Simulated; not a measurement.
Computed with an electronic-structure code on PBE0-D4/def2-TZVP structures; ΔE is electronic, products minus reactants. CBS: MP2 limit from def2 TZ/QZ plus the TZ coupled-cluster correction, frozen cores. This one scheme is used for every species. DFT in def2-TZVPP. Each species was taken in one conformer, which may not be the lowest.

`C[Si](O)(F)F` + NH₃ → `N[Si](O)(F)F` + CH₄  (ligand exchange at the Si–C bond)

```
             level  ΔE (kcal/mol)  difference from CCSD(T)/CBS
       LDA (SPW92)          -14.2                          0.7
           BLYP-D4          -14.4                          0.5
            B97M-V          -15.1                         -0.2
           ωB97M-V          -14.7                          0.2
            B2PLYP          -15.4                         -0.5
          PBE-QIDH          -15.1                         -0.2
              PBE0          -14.1                          0.8
       HF/def2-SVP          -16.8                         -1.9
     HF/def2-TZVPP          -17.7                         -2.8
CCSD(T)/def2-TZVPP          -15.0                         -0.1
       CCSD(T)/CBS          -14.9                            0
```

Problem. What do rigid-rotor, harmonic-oscillator terms from PBE0-D4/def2-TZVP frequencies (298.15 K, 1 bar) make of the CCSD(T)/CBS value? (Estimate.)

Solution. The program gave: ΔZPE = +0.1 kcal/mol, ΔH = -15.1 kcal/mol, ΔS = -15 J/(mol·K), ΔG = -14.0 kcal/mol.

Largest T1 diagnostic among the species: 0.011.

In def2-TZVPP, CCSD(T) changes the Hartree–Fock value by +2.7 kcal/mol (the triples alone add +0.3 kcal/mol) and MP2 changes it by +2.4 kcal/mol. From BLYP to BHLYP (50 % exact exchange), in def2-TZVPP and without D4, ΔE moves by −2.0 kcal/mol. Leaving LDA and LC-ωPBE aside and taking each functional with its dispersion term where it has one, the values, not all of them listed here, spread over 3.1 kcal/mol, from BHLYP-D4 to PBE-D4. LDA lies −1.0 kcal/mol from PBE without D4.

CCSD(T)/CBS has its own doubt, a few kJ/mol and more with outer-core shells, so smaller differences from it don't rank the levels.

Wall times of runs on species here (4 to 9 atoms): LC-wPBE/def2-TZVPP single point, 0.75 s on 2 threads; PBE0-D4/def2-TZVPP single point (4 runs), 0.25 to 2.6 s each on 2 to 4 threads; PBE-D4/def2-TZVPP single point (4 runs), 0.3 to 2.4 s each on 2 to 4 threads; B97M-V/def2-TZVPP single point (4 runs), 1 to 7 s each on 2 to 4 threads; PBE0-D4/def2-TZVP relaxation (4 runs), 0.85 to 26 s each on 2 to 4 threads; PBE0-D4/def2-TZVP vibrational analysis (4 runs), 1.7 s to 1.7 min each on 2 to 4 threads. They ran on AMD EPYC 7B13 or AMD EPYC 7R13 (where recorded). Some hosts were shared, so the times are rough. The program was a development build.
